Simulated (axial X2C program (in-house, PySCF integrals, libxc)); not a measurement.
## NaFr: from the spin-free to the two-component result

Calculated with an axial X2C code built on PySCF integrals. Spin-free means the one-electron spin-free X2C Hamiltonian; two-component (2c) means X2C with spin–orbit coupling and atomic mean-field two-electron Coulomb and Gaunt terms, so the difference of the two also holds small scalar two-electron terms. Basis: Fr dyall-cv3z [16s18p12d6f1g], Na dyall-cv3z [9s8p5d2f] (cores contracted in-house); Gaussian nuclei, density fitting, unrestricted open shells. Masses: Fr 223.020 u, Na 22.990 u.

Spin-free state: M_S = 0, Λ = 0 (closed shell); fragments Fr + Na.

```tsv
level	Re (Å)	ωe (cm⁻¹)	De (eV)	μ (D)
PBE0	3.888	95.5	0.554	-3.83
HF	4.102	89.3	-0.103	-5.50
MP2	3.824	101.0	0.391	n/a
CCSD	3.889	97.1	0.513	n/a
CCSD(T)	3.870	96.7	0.556	n/a
M06	3.847	101.3	0.691	-3.47
LDA	3.738	100.2	0.732	-2.59
PBEsol	3.836	95.0	0.641	-3.13
```

Correlated methods: 18 electrons correlated (number of frozen shells: Fr 5 s, 4 p, 3 d, 1 f; Na 1 s), 318 virtual spin orbitals or spinors in MP2, 140 natural virtuals in coupled cluster.

Dipoles are positive if Na is the positive end.

Two-component determinant lowest at the distance of the search:

Ω = 0 (closed shell); fragments Fr + Na.

| level | Re (Å) | ωe (cm⁻¹) | De (eV) | μ (D) |
| --- | --- | --- | --- | --- |
| PBE0 | 3.878 | 96.3 | 0.557 | -3.71 |
| HF | 4.089 | 89.9 | -0.101 | -5.33 |
| MP2 | 3.817 | 101.6 | 0.395 | n/a |
| CCSD | 3.876 | 97.1 | 0.516 | n/a |
| CCSD(T) | 3.854 | 96.4 | 0.558 | n/a |
| M06 | 3.836 | 101.3 | 0.697 | -2.95 |
| LDA | 3.730 | 101.1 | 0.737 | -2.50 |
| PBEsol | 3.826 | 95.9 | 0.645 | -3.01 |

(1) From the two tables, how do the constants change at the CCSD(T) level (2c against spin-free)?

The state is one determinant whose occupation by symmetry is held fixed; it was picked as the lowest of a PBE0 search that is not exhaustive. The closed shell is kept restricted, so the energy runs too high when the bond is stretched far. Dissociation energies refer to the lowest single-determinant-based atoms at the same level and basis. CCSD and (T) use frozen natural virtuals with an MP2 correction for the truncation; (T) itself is uncorrected, so its De runs slightly low.

## Answers

(1) At the CCSD(T) level Re goes down by 0.016 Å and ωe drops by 0.3 cm⁻¹; De changes by 0.002 eV.

Cost: 14 timed runs behind this (inputs of 2 atoms) needed 2.6 s to 3.1 min of wall time each (median 5.7 s), on 2 threads of Arm Neoverse V1. The hosts were shared with other jobs.
